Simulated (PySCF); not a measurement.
Input for PySCF:
```python
from pyscf import gto, scf

mol = gto.Mole()
mol.atom = '''
    C    -2.63976547   -0.71890640   -0.36072929
    C    -1.40115394   -1.13608991   -0.07651608
    Si   -0.02884822   -0.05590286    0.56748430
    O     1.46502206   -0.42122896   -0.00209172
    C     2.07250668   -1.66693517   -0.13660589
    O    -0.18585370    1.54567283    0.41857635
    C     0.27300157    2.38939802   -0.61026395
    H    -2.88901294    0.32823208   -0.37991117
    H    -3.43262705   -1.40506812   -0.61117153
    H    -1.22715998   -2.20654713   -0.03935828
    H     2.15672978   -2.16647299    0.83210851
    H     3.07155826   -1.50924196   -0.54551187
    H     1.50479701   -2.31004468   -0.81367072
    H     0.28866065    3.40677451   -0.21857773
    H     1.27557955    2.10541813   -0.93099455
    H    -0.40553005    2.33924027   -1.46487842
'''
mol.basis = 'pcseg-1'
mol.spin = 1
mol.verbose = 4
mol.build()

mf = scf.UHF(mol)
mf = mf.density_fit(auxbasis='def2-universal-jkfit')
mf.kernel()
```

Task: What does this run give for the number of basis functions, nuclear repulsion energy, Mulliken (on the basis functions themselves) charges in atom order, total energy, <S^2>?

Result: 
```json
{
 "number_of_basis_functions": "147",
 "nuclear_repulsion_energy": "376.3066 Eh",
 "Mulliken (on the basis functions themselves) charges in atom order": "C1 -0.15, C2 -0.49, Si3 1.08, O4 -0.83, C5 0.15, O6 -0.81, C7 0.15, H8 0.12, H9 0.12, H10 0.13, H11 0.08, H12 0.10, H13 0.08, H14 0.10, H15 0.09, H16 0.08",
 "total_energy": "-595.264428 Ha",
 "<S^2>": "0.859"
}
```

These values belong to the state on which the SCF converged, which isn't shown to be the lowest.
